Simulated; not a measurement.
Ge2C3, relaxed as a singlet with RKS PBE-D4/def2-SVP, starting from the GFN2-xTB geometry. Force threshold 0.02 eV/Å.

The structure comes from a short search, and lower isomers may exist.

Start:

```
atom    x (Å)    y (Å)    z (Å)
 Ge1   1.3658   0.3725   2.1770
 Ge2  -0.6359  -0.2410  -0.9548
  C3   0.2436  -0.5447   0.8654
  C4  -1.5188  -0.3036  -2.5110
  C5   0.5452   0.7168   0.4233
```

| step | energy (eV) | largest force component (eV/Å) | SCF passes |
| --- | --- | --- | --- |
| 1 | -116100.6382 | 1.225 | 23 |
| 2 | -116100.6786 | 0.668 | 23 |
| 3 | -116100.6957 | 0.168 | 24 |
| 4 | -116100.7046 | 0.077 | 24 |
| 5 | -116100.7369 | 0.499 | 28 |
| 6 | -116100.7867 | 0.888 | 29 |
| 7 | -116100.8833 | 1.020 | 30 |
| 8 | -116101.0497 | 0.748 | 30 |
| 9 | -116101.2835 | 0.841 | 30 |
| 10 | -116101.6898 | 1.476 | 30 |
| 11 | -116102.5614 | 2.790 | 30 |
| 12 | -116104.2928 | 3.141 | 28 |
| 13 (rejected) | -116102.7920 | 17.015 | 34 |
| 14 | -116104.8187 | 1.852 | 29 |
| 15 | -116104.8995 | 1.810 | 28 |
| 16 | -116105.1344 | 0.936 | 27 |
| 17 | -116105.3688 | 1.207 | 28 |
| 18 | -116105.5857 | 1.321 | 28 |
| 19 | -116105.7955 | 1.526 | 29 |
| 20 | -116105.9962 | 1.029 | 29 |
| 21 | -116106.1994 | 0.794 | 28 |
| 22 | -116106.3682 | 0.673 | 29 |
| 23 | -116106.5093 | 0.485 | 28 |
| 24 | -116106.6145 | 0.297 | 28 |
| 25 | -116106.6838 | 0.155 | 28 |
| 26 | -116106.7088 | 0.136 | 28 |
| 27 (rejected) | -116106.7039 | 0.503 | 24 |
| 28 | -116106.7093 | 0.016 | 23 |

Force components are those of the run's own axes.

End:

| atom | x (Å) | y (Å) | z (Å) |
| --- | --- | --- | --- |
| Ge1 | 1.754 | 1.123 | 2.290 |
| Ge2 | -1.754 | -1.124 | -2.289 |
| C3 | 0.739 | 0.475 | 0.962 |
| C4 | -0.738 | -0.474 | -0.963 |
| C5 | 0.000 | 0.001 | 0.000 |

Bonds lost: Ge1–C5, Ge2–C3, Ge2–C5 (atoms count from 1). Bonds formed: C4–C5 (atoms count from 1). The end is the same structure that another start reached, the lowest one found.

No frequencies were taken in this run, so the end may be a saddle point.

It took 17 s on 4 threads of Arm Neoverse V2 on a shared host.
